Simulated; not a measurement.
All-electron atom: Ts I in [Rn] 5f14 6d10 7s2 7p5 (a chosen configuration; the ground configuration is not known).

Calculated with a radial shooting solver on a logarithmic mesh with Libxc functionals: scalar-relativistic Kohn-Sham, LDA (Slater exchange, Perdew-Wang correlation), spin-polarised, spherical densities, finite nucleus; open shells are filled with parallel spins first (spin-orbit coupling, left out, can overturn this in heavy ions); Fermi nuclear charge, rms radius 6.13 fm (estimated from 0.836 A^(1/3) + 0.57 fm); hard spherical wall at 2.5 bohr.

Energy parts (eV):
| part | energy |
|---|---|
| total | -1438195.24 |
| kinetic | 1988249.45 |
| electron-nucleus | -3914455.18 |
| Hartree | 507652.90 |
| exchange-correlation | -19642.41 |

Orbitals (lengths in bohr, moments of r in powers of bohr; r(max) is where P^2 peaks; r(90%) holds 90 % of the orbital's charge):
orbital  occ.  eigenvalue (eV)    r(max)       <r>  r(90%)      <r^2>
1s up       1        -217065.3  0.004623  0.008973  0.0173  0.0001194
1s down     1        -217065.3  0.004623  0.008973  0.0173  0.0001194
2s up       1        -45189.45   0.03129   0.03777  0.0601   0.001725
2s down     1        -45189.41   0.03129   0.03777  0.0601   0.001725
2p up       3        -32765.81   0.02997   0.03921  0.0647   0.001901
2p down     3        -32765.76   0.02997   0.03921  0.0647   0.001901
3s up       1        -12219.54   0.09156   0.09929   0.147    0.01136
3s down     1        -12219.50   0.09156   0.09929   0.147    0.01136
3p up       3        -8927.067    0.1018    0.1105   0.166    0.01423
3p down     3        -8927.029    0.1018    0.1105   0.166    0.01423
3d up       5        -7113.194   0.08483    0.1026   0.159    0.01228
3d down     5        -7113.158   0.08483    0.1026   0.159    0.01228
4s up       1        -3546.798    0.2034    0.2117   0.303    0.05065
4s down     1        -3546.749    0.2034    0.2117   0.303    0.05065
4p up       3        -2483.858    0.2320    0.2418   0.348    0.06639
4p down     3        -2483.808    0.2320    0.2418   0.348    0.06639
4d up       5        -1795.895    0.2353    0.2501   0.368    0.07182
4d down     5        -1795.843    0.2353    0.2501   0.368    0.07182
4f up       7        -1181.218    0.1973    0.2362   0.358    0.06416
4f down     7        -1181.168    0.1973    0.2362   0.358    0.06416
5s up       1        -938.4338    0.4030    0.4142   0.582     0.1919
5s down     1        -938.3481    0.4030    0.4142   0.582     0.1919
5p up       3        -579.7002    0.4686    0.4859   0.687     0.2649
5p down     3        -579.6120    0.4686    0.4859   0.687     0.2648
5d up       5        -324.8281    0.5143    0.5455   0.783     0.3367
5d down     5        -324.7234    0.5143    0.5455   0.783     0.3366
5f up       7         -95.6110    0.5574    0.6311   0.942     0.4606
5f down     7         -95.4788    0.5574    0.6310   0.942     0.4604
6s up       1        -164.1922    0.7861    0.8290    1.16     0.7651
6s down     1        -163.9933    0.7861    0.8290    1.16     0.7650
6p up       3         -64.0839    0.9639     1.043    1.48      1.211
6p down     3         -63.8616    0.9640     1.042    1.48      1.209
6d up       5           5.8435     1.207     1.294    1.81      1.839
6d down     5           6.1793     1.206     1.292    1.81      1.834
6f up       0          64.4479     1.593     1.527    2.02      2.515
6f down     0          64.9699     1.589     1.525    2.02      2.509
7s up       1          16.8813     1.601     1.530    2.02      2.531
7s down     1          17.4372     1.598     1.528    2.02      2.527
7p up       3          56.9678     1.800     1.589    2.11      2.778
7p down     2          57.6168     1.800     1.589    2.11      2.777
7d up       0         106.8344     1.931     1.538    2.15      2.694
7d down     0         107.4101     1.930     1.540    2.15      2.698

The highest occupied level is 7p down at 57.617 eV. The density falls to 0.001 e/bohr^3 at r = 2.46 bohr.

Time and hardware: the run behind this took 0.37 s on one thread (processor not recorded).
